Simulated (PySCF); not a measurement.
## A survey of ¹⁷O NMR shifts

How the numbers were obtained: shielding tensors at PBE0/pcSseg-1 (GIAO), geometry: GFN2-xTB, in PySCF (equivalent nuclei averaged, single conformer, isolated molecule, no relativistic terms).

Shieldings were converted by a linear fit to measured shifts: ¹⁷O: δ = 266.70 − 0.911σ (rms 10.7 ppm, 155 shifts, 12.2 ppm with the 3 outliers that the fit left out vs liquid water, solution or neat liquid). A few per cent of atoms miss by over 2 rms, more outside the fitted compound classes.

(1) Give the ¹⁷O shifts of `F[C@@H]1OC[C@H](C(F)(F)F)O1`, `C=CO[C@H](F)OC(F)(F)F`, `FC(F)[C@@H]1O[C@@H](F)O[C@H]1F`, `C=C[Si@@H](NC)[Si](O)(O)[SiH3]`, `C[C@H](CO)O[SiH2]CF`, `NCC([SiH3])([SiH3])[SiH2]OC=O`.

(2) Match the shifts 607.3, 103.7, 6.8 ppm to `F[C@@H]1C[C@@H](F)OC(F)(F)O1`, `CC(=O)C#C[Si@H]([SiH3])P`, `S[SiH]1OCCO1`.

Answers

(1) 
| compound | environment | δ (ppm) |
| --- | --- | --- |
| [F:1][C@@H:2]1[O:3][CH2:4][C@H:5]([C:6]([F:7])([F:8])[F:9])[O:10]1 | O10: ether oxygen | 75.8 |
| [F:1][C@@H:2]1[O:3][CH2:4][C@H:5]([C:6]([F:7])([F:8])[F:9])[O:10]1 | O3: ether oxygen | 64.9 |
| [CH2:1]=[CH:2][O:3][C@H:4]([F:5])[O:6][C:7]([F:8])([F:9])[F:10] | O6: ether oxygen | 129.2 |
| [CH2:1]=[CH:2][O:3][C@H:4]([F:5])[O:6][C:7]([F:8])([F:9])[F:10] | O3: ether oxygen | 112.7 |
| [F:1][CH:2]([F:3])[C@@H:4]1[O:5][C@@H:6]([F:7])[O:8][C@H:9]1[F:10] | O8: ether oxygen | 121.0 |
| [F:1][CH:2]([F:3])[C@@H:4]1[O:5][C@@H:6]([F:7])[O:8][C@H:9]1[F:10] | O5: ether oxygen | 75.7 |
| [CH2:1]=[CH:2][Si@@H:3]([NH:4][CH3:5])[Si:6]([OH:7])([OH:8])[SiH3:9] | O8: oxygen bonded to Si, H | 6.7 |
| [CH2:1]=[CH:2][Si@@H:3]([NH:4][CH3:5])[Si:6]([OH:7])([OH:8])[SiH3:9] | O7: oxygen bonded to Si, H | 1.2 |
| [CH3:1][C@H:2]([CH2:3][OH:4])[O:5][SiH2:6][CH2:7][F:8] | O4: alcohol oxygen | 4.9 |
| [CH3:1][C@H:2]([CH2:3][OH:4])[O:5][SiH2:6][CH2:7][F:8] | O5: oxygen bonded to C, Si | -7.5 |
| [NH2:1][CH2:2][C:3]([SiH3:4])([SiH3:5])[SiH2:6][O:7][CH:8]=[O:9] | O9: carbonyl oxygen | 373.7 |
| [NH2:1][CH2:2][C:3]([SiH3:4])([SiH3:5])[SiH2:6][O:7][CH:8]=[O:9] | O7: oxygen bonded to C, Si | 155.1 |

(2) 607.3: CC(=O)C#C[Si@H]([SiH3])P (ketone oxygen); 103.7: F[C@@H]1C[C@@H](F)OC(F)(F)O1 (ether oxygen); 6.8: S[SiH]1OCCO1 (oxygen bonded to C, Si, in a 5-membered ring).

Time and hardware: 9 timed runs behind this (PBE0/pcSseg-1 NMR shielding; inputs of 12 to 22 atoms) took 21 s to 3.7 min of wall time each (median 58 s), on one thread of various Arm Neoverse and Intel Xeon processors. The hosts were shared, so the times are rough.
